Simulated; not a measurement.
Program: an electronic-structure code.

input.yaml

```yaml
crystal:
  lattice:
    - [7.67918, 0.0, 0.0]
    - [0.0, 15.358359, 0.0]
    - [0.0, 0.0, 21.2555]
  atoms:
    - { symbol: H, position: [0.409392, 0.0, 0.0470466] }
    - { symbol: H, position: [0.090608, 0.0, 0.0470466] }
    - { symbol: H, position: [0.909392, 0.0, 0.0470466] }
    - { symbol: H, position: [0.590608, 0.0, 0.0470466] }
    - { symbol: H, position: [0.409392, 0.25, 0.0470466] }
    - { symbol: H, position: [0.090608, 0.25, 0.0470466] }
    - { symbol: H, position: [0.909392, 0.25, 0.0470466] }
    - { symbol: H, position: [0.590608, 0.25, 0.0470466] }
    - { symbol: H, position: [0.409392, 0.5, 0.0470466] }
    - { symbol: H, position: [0.090608, 0.5, 0.0470466] }
    - { symbol: H, position: [0.909392, 0.5, 0.0470466] }
    - { symbol: H, position: [0.590608, 0.5, 0.0470466] }
    - { symbol: H, position: [0.409392, 0.75, 0.0470466] }
    - { symbol: H, position: [0.090608, 0.75, 0.0470466] }
    - { symbol: H, position: [0.909392, 0.75, 0.0470466] }
    - { symbol: H, position: [0.590608, 0.75, 0.0470466] }
    - { symbol: Si, position: [0.25, 0.0, 0.0877655] }
    - { symbol: Si, position: [0.75, 0.0, 0.0877655] }
    - { symbol: Si, position: [0.25, 0.25, 0.0877655] }
    - { symbol: Si, position: [0.75, 0.25, 0.0877655] }
    - { symbol: Si, position: [0.25, 0.5, 0.0877655] }
    - { symbol: Si, position: [0.75, 0.5, 0.0877655] }
    - { symbol: Si, position: [0.25, 0.75, 0.0877655] }
    - { symbol: Si, position: [0.75, 0.75, 0.0877655] }
    - { symbol: Si, position: [0.25011314, 0.12519482, 0.14835123] }
    - { symbol: Si, position: [0.75011883, 0.12513763, 0.14834416] }
    - { symbol: Si, position: [0.24993898, 0.37491483, 0.15348414] }
    - { symbol: Si, position: [0.74992229, 0.37461826, 0.15318489] }
    - { symbol: Si, position: [0.25001987, 0.6251456, 0.14730291] }
    - { symbol: Si, position: [0.75029573, 0.6249281, 0.14877482] }
    - { symbol: Si, position: [0.25000179, 0.87496734, 0.15343324] }
    - { symbol: Si, position: [0.74995556, 0.87464316, 0.15369116] }
    - { symbol: Si, position: [8.901e-05, 0.1215149, 0.20961226] }
    - { symbol: Si, position: [0.5001647, 0.12148558, 0.2095845] }
    - { symbol: Si, position: [-0.00042791, 0.37587407, 0.21885785] }
    - { symbol: Si, position: [0.50021422, 0.37587749, 0.21889374] }
    - { symbol: Si, position: [0.00234594, 0.62306972, 0.20940601] }
    - { symbol: Si, position: [0.49794404, 0.62304947, 0.209344] }
    - { symbol: Si, position: [0.00053914, 0.87671259, 0.21916703] }
    - { symbol: Si, position: [0.49942224, 0.87665974, 0.21919432] }
    - { symbol: Si, position: [0.00030393, 0.00546317, 0.28067568] }
    - { symbol: Si, position: [0.49970837, 0.00546002, 0.28065735] }
    - { symbol: Si, position: [-0.0001014, 0.24547329, 0.27873228] }
    - { symbol: Si, position: [0.49974283, 0.24542681, 0.2787257] }
    - { symbol: Si, position: [-0.00689657, 0.50567862, 0.27919577] }
    - { symbol: Si, position: [0.50591049, 0.50570816, 0.2791894] }
    - { symbol: Si, position: [0.00754871, 0.74488541, 0.27756688] }
    - { symbol: Si, position: [0.49305149, 0.74474425, 0.27754238] }
    - { symbol: Si, position: [0.25001465, 0.03184045, 0.34318504] }
    - { symbol: Si, position: [0.74999329, 0.03184719, 0.34284767] }
    - { symbol: Si, position: [0.24981279, 0.17278749, 0.30835851] }
    - { symbol: Si, position: [0.74977984, 0.17253452, 0.30778706] }
    - { symbol: Si, position: [0.24966816, 0.54060792, 0.3351042] }
    - { symbol: Si, position: [0.74977272, 0.53826142, 0.34254448] }
    - { symbol: Si, position: [0.25007416, 0.69737393, 0.33524342] }
    - { symbol: Si, position: [0.75041781, 0.68004893, 0.30942631] }
    - { symbol: Ti, position: [0.25267165, 0.47517985, 0.44373039] }
    - { symbol: Cl, position: [0.28211896, 0.33696628, 0.42112038] }
    - { symbol: Cl, position: [0.47656387, 0.53661441, 0.48729317] }
    - { symbol: Cl, position: [0.24920297, 0.74901565, 0.42578186] }
    - { symbol: Cl, position: [-0.00402153, 0.51298593, 0.47634794] }
basis:
  ecutwfc: 420.0
kpoints:
  mp_grid: { grid: [2, 1, 1] }
hamiltonian:
  xc: pbesol
  pseudopotentials: { kind: paw, paw: { folder: soft_1 } }
scf:
  occupations: { method: gaussian, width: 0.05 }
  lower_state_search: "off"
neb:
  images: 5
  f_tol: 0.05
  initial_path: idpp
  max_iterations: 19
  spring: 2.0
  constraints:
    - { sites: [0, 1, 2, 3, 4, 5, 6, 7, 8, 9, 10, 11, 12, 13, 14, 15, 16, 17, 18, 19, 20, 21, 22, 23] }
  final_atoms:
    - { symbol: H, position: [0.40939201, 0.0, 0.04704665] }
    - { symbol: H, position: [0.09060797, 0.0, 0.04704665] }
    - { symbol: H, position: [0.90939198, 0.0, 0.04704665] }
    - { symbol: H, position: [0.59060795, 0.0, 0.04704665] }
    - { symbol: H, position: [0.40939201, 0.25, 0.04704665] }
    - { symbol: H, position: [0.09060797, 0.25, 0.04704665] }
    - { symbol: H, position: [0.90939198, 0.25, 0.04704665] }
    - { symbol: H, position: [0.59060795, 0.25, 0.04704665] }
    - { symbol: H, position: [0.40939201, 0.50000001, 0.04704665] }
    - { symbol: H, position: [0.09060797, 0.50000001, 0.04704665] }
    - { symbol: H, position: [0.90939198, 0.50000001, 0.04704665] }
    - { symbol: H, position: [0.59060795, 0.50000001, 0.04704665] }
    - { symbol: H, position: [0.40939201, 0.75000001, 0.04704665] }
    - { symbol: H, position: [0.09060797, 0.75000001, 0.04704665] }
    - { symbol: H, position: [0.90939198, 0.75000001, 0.04704665] }
    - { symbol: H, position: [0.59060795, 0.75000001, 0.04704665] }
    - { symbol: Si, position: [0.24999999, 0.0, 0.08776552] }
    - { symbol: Si, position: [0.74999997, 0.0, 0.08776552] }
    - { symbol: Si, position: [0.24999999, 0.25, 0.08776552] }
    - { symbol: Si, position: [0.74999997, 0.25, 0.08776552] }
    - { symbol: Si, position: [0.24999999, 0.50000001, 0.08776552] }
    - { symbol: Si, position: [0.74999997, 0.50000001, 0.08776552] }
    - { symbol: Si, position: [0.24999999, 0.75000001, 0.08776552] }
    - { symbol: Si, position: [0.74999997, 0.75000001, 0.08776552] }
    - { symbol: Si, position: [0.25037126, 0.12527882, 0.14838404] }
    - { symbol: Si, position: [0.7498875, 0.12529386, 0.14833388] }
    - { symbol: Si, position: [0.24789917, 0.37510356, 0.153348] }
    - { symbol: Si, position: [0.75133591, 0.37478945, 0.15274438] }
    - { symbol: Si, position: [0.24406187, 0.62474073, 0.14801711] }
    - { symbol: Si, position: [0.75264799, 0.62502909, 0.14783409] }
    - { symbol: Si, position: [0.25026284, 0.87474144, 0.15378083] }
    - { symbol: Si, position: [0.75137257, 0.87488956, 0.15393767] }
    - { symbol: Si, position: [6.056e-05, 0.12161164, 0.20944107] }
    - { symbol: Si, position: [0.50021964, 0.12188134, 0.20984372] }
    - { symbol: Si, position: [-0.00189204, 0.37706676, 0.22006564] }
    - { symbol: Si, position: [0.50068083, 0.37494365, 0.2169094] }
    - { symbol: Si, position: [-0.00188711, 0.6245084, 0.21290611] }
    - { symbol: Si, position: [0.49826112, 0.62728382, 0.20571378] }
    - { symbol: Si, position: [0.00181436, 0.87444839, 0.22025948] }
    - { symbol: Si, position: [0.50040784, 0.87550143, 0.21901208] }
    - { symbol: Si, position: [3.609e-05, 0.00491809, 0.28008262] }
    - { symbol: Si, position: [0.50068208, 0.00480566, 0.28007542] }
    - { symbol: Si, position: [-0.00042361, 0.24560881, 0.27857593] }
    - { symbol: Si, position: [0.50053277, 0.24632641, 0.27897699] }
    - { symbol: Si, position: [-0.00930051, 0.50569331, 0.28397395] }
    - { symbol: Si, position: [0.4990441, 0.50761857, 0.27227625] }
    - { symbol: Si, position: [-0.01233784, 0.74404979, 0.28139844] }
    - { symbol: Si, position: [0.52252945, 0.7434272, 0.27610286] }
    - { symbol: Si, position: [0.25040256, 0.03236236, 0.34198943] }
    - { symbol: Si, position: [0.75021494, 0.03171747, 0.34252923] }
    - { symbol: Si, position: [0.25025881, 0.17307741, 0.30727962] }
    - { symbol: Si, position: [0.74988293, 0.17250024, 0.30778533] }
    - { symbol: Si, position: [0.25491068, 0.53880521, 0.33439937] }
    - { symbol: Si, position: [0.73204337, 0.56515755, 0.33150664] }
    - { symbol: Si, position: [0.26077585, 0.69952378, 0.32432861] }
    - { symbol: Si, position: [0.75017196, 0.71806044, 0.3496266] }
    - { symbol: Ti, position: [0.3014611, 0.58787409, 0.44493933] }
    - { symbol: Cl, position: [0.01759986, 0.58872503, 0.4534411] }
    - { symbol: Cl, position: [0.61778035, 0.52760886, 0.4241665] }
    - { symbol: Cl, position: [0.3211075, 0.73797916, 0.4270459] }
    - { symbol: Cl, position: [0.35881335, 0.5223327, 0.53516873] }
  order_check: false
```

Launched with:

```bash
$ dft run input.yaml --threads 4 --pin off --max-ram 10240MiB --backend cpu --events-out ev --progress --plain --runs-dir out
```

What happens?

The program refused the input.

```
Error: 16 input errors — fix all and re-run
  1. invalid value for `neb.final_atoms`: atom 0 component z is constrained but differs between the endpoints (Δ = 1.063e-6 Å) — what is held must be identical in both
  2. invalid value for `neb.final_atoms`: atom 1 component z is constrained but differs between the endpoints (Δ = 1.063e-6 Å) — what is held must be identical in both
  3. invalid value for `neb.final_atoms`: atom 2 component z is constrained but differs between the endpoints (Δ = 1.063e-6 Å) — what is held must be identical in both
  4. invalid value for `neb.final_atoms`: atom 3 component z is constrained but differs between the endpoints (Δ = 1.063e-6 Å) — what is held must be identical in both
  5. invalid value for `neb.final_atoms`: atom 4 component z is constrained but differs between the endpoints (Δ = 1.063e-6 Å) — what is held must be identical in both
  6. invalid value for `neb.final_atoms`: atom 5 component z is constrained but differs between the endpoints (Δ = 1.063e-6 Å) — what is held must be identical in both
  7. invalid value for `neb.final_atoms`: atom 6 component z is constrained but differs between the endpoints (Δ = 1.063e-6 Å) — what is held must be identical in both
  8. invalid value for `neb.final_atoms`: atom 7 component z is constrained but differs between the endpoints (Δ = 1.063e-6 Å) — what is held must be identical in both
  9. invalid value for `neb.final_atoms`: atom 8 component z is constrained but differs between the endpoints (Δ = 1.063e-6 Å) — what is held must be identical in both
 10. invalid value for `neb.final_atoms`: atom 9 component z is constrained but differs between the endpoints (Δ = 1.063e-6 Å) — what is held must be identical in both
 11. invalid value for `neb.final_atoms`: atom 10 component z is constrained but differs between the endpoints (Δ = 1.063e-6 Å) — what is held must be identical in both
 12. invalid value for `neb.final_atoms`: atom 11 component z is constrained but differs between the endpoints (Δ = 1.063e-6 Å) — what is held must be identical in both
 13. invalid value for `neb.final_atoms`: atom 12 component z is constrained but differs between the endpoints (Δ = 1.063e-6 Å) — what is held must be identical in both
 14. invalid value for `neb.final_atoms`: atom 13 component z is constrained but differs between the endpoints (Δ = 1.063e-6 Å) — what is held must be identical in both
 15. invalid value for `neb.final_atoms`: atom 14 component z is constrained but differs between the endpoints (Δ = 1.063e-6 Å) — what is held must be identical in both
 16. invalid value for `neb.final_atoms`: atom 15 component z is constrained but differs between the endpoints (Δ = 1.063e-6 Å) — what is held must be identical in both
```
